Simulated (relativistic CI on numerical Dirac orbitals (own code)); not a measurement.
**Forbidden transitions in Lv114+**

Computed by Dirac-Coulomb-Breit CI, separate exchange-only KLI orbitals for each configuration, model QED, unscaled Slater integrals (own radial code, finite nucleus).

Configurations in the expansion: 1s2, 1s.2s, 1s.2p, 1s.3s, 1s.3p, 1s.3d, 1s.4s, 1s.4p, 1s.4d, 1s.4f, 1s.5s, 1s.5p, 1s.5d, 1s.5f, 1s.5g, 1s.6s, 1s.6p, 1s.6d, 2s2. Levels of other configurations are missing.

| λ vac (nm) | Lower | Upper | Type | A (s⁻¹) | gf | Branching (%) |
| --- | --- | --- | --- | --- | --- | --- |
| 0.00547 | 1s2 1S_0 [1] | 1s.6d 1D_2 [59] | E2 | 1.49e+14 | 3.35e-04 | 9.0 |
| 0.00547 | 1s2 1S_0 [1] | 1s.6d 3D_2 [55] | E2 | 1.49e+14 | 3.33e-04 | 7.0 |
| 0.00552 | 1s2 1S_0 [1] | 1s.5d 1D_2 [43] | E2 | 2.44e+14 | 5.57e-04 | 8.6 |
| 0.00553 | 1s2 1S_0 [1] | 1s.5d 3D_2 [37] | E2 | 2.46e+14 | 5.63e-04 | 6.8 |
| 0.00553 | 1s2 1S_0 [1] | 1s.5p 3P°_2 [36] | M2 | 1.22e+14 | 2.79e-04 | 13.6 |
| 0.00563 | 1s2 1S_0 [1] | 1s.4d 1D_2 [29] | E2 | 4.23e+14 | 1.00e-03 | 7.9 |
| 0.00564 | 1s2 1S_0 [1] | 1s.4d 3D_2 [23] | E2 | 4.36e+14 | 1.04e-03 | 6.3 |
| 0.00564 | 1s2 1S_0 [1] | 1s.4p 3P°_2 [22] | M2 | 2.35e+14 | 5.59e-04 | 16.0 |
| 0.00568 | 1s2 1S_0 [1] | 1s.4s 3S_1 [19] | M1 | 3.26e+14 | 4.73e-04 | 12.7 |
| 0.00586 | 1s2 1S_0 [1] | 1s.3d 1D_2 [17] | E2 | 7.30e+14 | 1.88e-03 | 6.1 |
| 0.00589 | 1s2 1S_0 [1] | 1s.3p 3P°_2 [13] | M2 | 5.33e+14 | 1.38e-03 | 22.3 |
| 0.00589 | 1s2 1S_0 [1] | 1s.3d 3D_2 [12] | E2 | 7.81e+14 | 2.03e-03 | 5.1 |
| 0.00601 | 1s2 1S_0 [1] | 1s.3s 3S_1 [9] | M1 | 7.47e+14 | 1.21e-03 | 16.9 |
| 0.00671 | 1s2 1S_0 [1] | 1s.2p 3P°_2 [6] | M2 | 1.48e+15 | 5.01e-03 | 48.7 |
| 0.00730 | 1s2 1S_0 [1] | 1s.2s 3S_1 [3] | M1 | 1.93e+15 | 4.61e-03 | 100.0 |
| 0.02451 | 1s.2p 3P°_1 [2] | 1s.4f 3F°_3 [26] | E2 | 8.97e+13 | 5.65e-03 | 3.2 |
| 0.02457 | 1s.2s 3S_1 [3] | 1s.4d 3D_3 [27] | E2 | 1.00e+14 | 6.34e-03 | 2.0 |
| 0.02980 | 1s.2s 3S_1 [3] | 1s.3d 3D_3 [16] | E2 | 3.29e+14 | 3.07e-02 | 2.9 |
| 0.03045 | 1s.2s 3S_1 [3] | 1s.3d 3D_1 [14] | E2 | 3.25e+14 | 1.36e-02 | 2.2 |
| 0.03464 | 1s.2p 3P°_2 [6] | 1s.4f 3F°_4 [30] | E2 | 1.20e+14 | 1.95e-02 | 4.8 |

Terms are leading LS components. Brackets give the number of a level in order of energy, since labels repeat. The list gives strong lines, with weight on those to low levels, among the lowest 59 of 60 levels, so that lines to higher ones, which can be the strongest, are missing. Levels whose partners in the same complex of configurations lie outside the list can be far off, and so can their lines. Rates are taken at the computed energies, electric ones in the length gauge.

At this charge energies of transitions that change n are usually good to better than 1 %, and those within a shell (Δn = 0) to a few per cent.

LS names give the leading component of a level, which can be under half, so a name can repeat, a term be missing and a line seem to break the LS rules.

Run time: a run of the calculation behind this took 2 s on one thread (processor not recorded).
